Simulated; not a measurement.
Isolated molecules relaxed with PBE0-D4/def2-TZVP; ΔE leaves out vibrations. CCSD(T)/CBS is the MP2 limit (def2-TZVPP, def2-QZVPP) plus CCSD(T) − MP2 in def2-TZVPP, frozen cores. Functionals use def2-TZVPP. HSE06 is defined as in plane-wave codes. Elements past krypton have def2 core potentials. For Mo, Zr outer-core shells are correlated without core-valence functions, which leaves a few kJ/mol of doubt a bond. One conformer a species, not always the lowest.

Reaction (redistribution): `[NH]=[Mo](=[NH])([OH])[OH]` + `[CH3][Zr]([NH2])([F])[F]` → `[NH]=[Mo](=[NH])([NH2])[OH]` + `[CH3][Zr]([OH])([F])[F]`

```json
{"level": "LDA (SPW92)", "ΔE (kJ/mol)": "-42.1", "difference from CCSD(T)/CBS": "3.7"}
{"level": "PBE-D4", "ΔE (kJ/mol)": "-37.7", "difference from CCSD(T)/CBS": "8.1"}
{"level": "HSE06-D4", "ΔE (kJ/mol)": "-40.9", "difference from CCSD(T)/CBS": "4.9"}
{"level": "BHLYP-D4", "ΔE (kJ/mol)": "-45.6", "difference from CCSD(T)/CBS": "0.2"}
{"level": "ωB97X-V", "ΔE (kJ/mol)": "-43.1", "difference from CCSD(T)/CBS": "2.7"}
{"level": "PBE", "ΔE (kJ/mol)": "-36.9", "difference from CCSD(T)/CBS": "8.9"}
{"level": "r2SCAN0", "ΔE (kJ/mol)": "-41.9", "difference from CCSD(T)/CBS": "3.9"}
{"level": "BHLYP", "ΔE (kJ/mol)": "-44.8", "difference from CCSD(T)/CBS": "1.0"}
{"level": "RPA@PBE/def2-TZVPP", "ΔE (kJ/mol)": "-40.4", "difference from CCSD(T)/CBS": "5.4"}
{"level": "CCSD/def2-SVP", "ΔE (kJ/mol)": "-54.5", "difference from CCSD(T)/CBS": "-8.7"}
{"level": "SCS-MP2/def2-TZVPP", "ΔE (kJ/mol)": "-45.7", "difference from CCSD(T)/CBS": "0.1"}
{"level": "HF/def2-QZVPP", "ΔE (kJ/mol)": "-47.4", "difference from CCSD(T)/CBS": "-1.6"}
{"level": "MP2/def2-QZVPP", "ΔE (kJ/mol)": "-48.2", "difference from CCSD(T)/CBS": "-2.4"}
{"level": "SCS-MP2/def2-QZVPP", "ΔE (kJ/mol)": "-46.6", "difference from CCSD(T)/CBS": "-0.8"}
{"level": "MP2/CBS(def2)", "ΔE (kJ/mol)": "-48.6", "difference from CCSD(T)/CBS": "-2.8"}
{"level": "CCSD/CBS(def2)", "ΔE (kJ/mol)": "-46.6", "difference from CCSD(T)/CBS": "-0.8"}
{"level": "CCSD(T)/CBS", "ΔE (kJ/mol)": "-45.8", "difference from CCSD(T)/CBS": "0"}
```

Largest T1 diagnostic among the species: 0.022, so the coupled-cluster value is less sure than usual.

At CCSD(T), def2-SVP lies −7.8 kJ/mol from the extrapolated value and def2-TZVPP +1.4 kJ/mol. From r2SCAN to r2SCAN0 (25 % exact exchange), in def2-TZVPP and without D4, ΔE moves by −3.3 kJ/mol. Leaving LDA and LC-ωPBE aside and taking each functional with its dispersion term where it has one, the values, not all of them listed here, spread over 8.5 kJ/mol, from BHLYP-D4 to revPBE-D4. LDA lies −5.1 kJ/mol from PBE without D4.

CCSD(T)/CBS has its own doubt, a few kJ/mol and more with outer-core shells, so smaller differences from it don't rank the levels.

Wall times of runs on species here (9 to 10 atoms): revPBE-D4/def2-TZVPP single point (4 runs), 2.1 to 3 s each on 2 to 4 threads; LC-wPBE/def2-TZVPP single point (3 runs), 2.6 to 4.6 s each on 2 to 4 threads; BHLYP-D4/def2-TZVPP single point (4 runs), 3 to 6 s each on 2 to 4 threads; CCSD(T)/def2-SVP single point (4 runs), 12 to 15 s each on 2 to 4 threads; PBE0-D4/def2-TZVP relaxation (4 runs), 23 to 62 s each on 2 to 4 threads, plus one NVIDIA H100 GPU for one of the runs; CCSD(T)/def2-TZVPP single point (4 runs), 3.7 s to 6 min each on 2 to 4 threads, plus one NVIDIA H100 GPU for one of the runs. They ran on AMD EPYC 7R13 or Arm Neoverse V1. The hosts and some GPUs were shared, and the program was a development build.
